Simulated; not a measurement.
A set of 12 reactions (hydrolysis), with CCSD(T)/CBS values in kJ/mol:

| reaction | ΔE |
| --- | --- |
| `[NH2][W](=[O])(=[O])[Cl]` + H₂O → `[O]=[W](=[O])([OH])[Cl]` + NH₃ | -14.8 |
| `C[CH](F)[GaH][NH2]` + H₂O → `[NH2][GaH][OH]` + `CCF` | -87.2 |
| `[F][SnH2][Br]` + H₂O → `[OH][SnH2][F]` + HBr | 81.2 |
| `CCC[BH][AlH2]` + H₂O → `O[BH][AlH2]` + `CCC` | -129.4 |
| `[NH2][Sn][Cl]` + H₂O → `[NH2][Sn][OH]` + HCl | 79.0 |
| `C[SiH2][SiH2]Br` + H₂O → `C[SiH2][SiH2]O` + HBr | 23.0 |
| `[SiH3][CH2][GaH][SH]` + H₂O → `[OH][GaH][CH2][SiH3]` + H₂S | 37.7 |
| `C[Si](C)(C)[Se][Si](Cl)(Cl)Cl` + H₂O → `C[Si](C)(C)O` + `Cl[Si](Cl)(Cl)[SeH]` | -6.5 |
| `[SH][In]([SH])[Cl]` + H₂O → `[OH][In]([SH])[Cl]` + H₂S | 64.5 |
| `CNBCBr` + H₂O → `OBCBr` + CH₃NH₂ | 10.1 |
| `C[NH][GeH]([Cl])[Cl]` + H₂O → `C[NH][GeH]([OH])[Cl]` + HCl | 39.7 |
| `NB(N)Cl` + H₂O → `NB(N)O` + HCl | -9.2 |

Isolated molecules relaxed with PBE0-D4/def2-TZVP; ΔE leaves out vibrations. CBS: MP2 limit from def2 TZ/QZ plus the TZ coupled-cluster correction, frozen cores. This one scheme is used for every species. DFT in def2-TZVPP. B3LYP here is the variant with VWN-RPA as its local correlation; programs differ in this. def2 core potentials past Kr. For Br, Ga, Ge, In, Se, Sn, W outer-core shells are correlated without core-valence functions, which leaves a few kJ/mol of doubt a bond. Scalar relativity is left out up to krypton. Each species was taken in one conformer, which may not be the lowest.

Problem. Give the mean, mean absolute and largest difference (level minus CCSD(T)/CBS, kJ/mol) for: r2SCAN-D4, PBE0-D4, ωB97X-V, ωB97M-V, r2SCAN, PBE0, B3LYP, HF/def2-TZVPP, MP2/def2-TZVPP, SCS-MP2/def2-TZVPP, HF/def2-QZVPP, MP2/def2-QZVPP, MP2/CBS(def2), CCSD/CBS(def2). (Best estimate.)

Solution. The program gave:
```tsv
level	mean	mean absolute	largest
r2SCAN-D4	-3.9	4.0	-9.4
PBE0-D4	2.3	3.3	6.4
ωB97X-V	-5.8	5.8	-9.8
ωB97M-V	-3.7	3.7	-8.1
r2SCAN	-5.2	5.2	-14.6
PBE0	-1.6	4.3	-12.1
B3LYP	-10.4	10.4	-32.1
HF/def2-TZVPP	-11.9	14.4	-40.7
MP2/def2-TZVPP	-1.6	3.0	-8.4
SCS-MP2/def2-TZVPP	-6.4	6.4	-13.0
HF/def2-QZVPP	-12.5	14.8	-42.1
MP2/def2-QZVPP	1.1	2.2	7.8
MP2/CBS(def2)	3.4	3.8	11.2
CCSD/CBS(def2)	-1.2	1.7	-6.6
```

The largest T1 diagnostic in the set is 0.022, for `[O]=[W](=[O])([OH])[Cl]` (customary mark 0.02).

CCSD(T)/CBS is a level of theory with its own doubt, and the functionals carry their triple-zeta basis error, so these figures describe this set and don't rank the functionals.

Wall times of runs on species here (2 to 18 atoms): PBE0-D4/def2-TZVPP single point (33 runs), 0.2 to 16 s each on 2 to 4 threads, plus one NVIDIA H100 GPU for one of the runs; wB97X-V/def2-TZVPP single point (33 runs), 0.45 to 19 s each on 2 to 4 threads, plus one NVIDIA H100 GPU for one of the runs; MP2/def2-QZVPP single point (25 runs), 3.4 to 49 s each on 2 to 4 threads, plus one NVIDIA H100 GPU for 3 of the runs; PBE0-D4/def2-TZVP vibrational analysis (25 runs), 0.8 s to 6 min each on 2 to 4 threads, plus one NVIDIA H100 GPU for one of the runs. They ran on various AMD EPYC, Arm Neoverse and Intel Xeon processors (where recorded). Some hosts and some GPUs were shared, so the times are rough. The program was a development build.
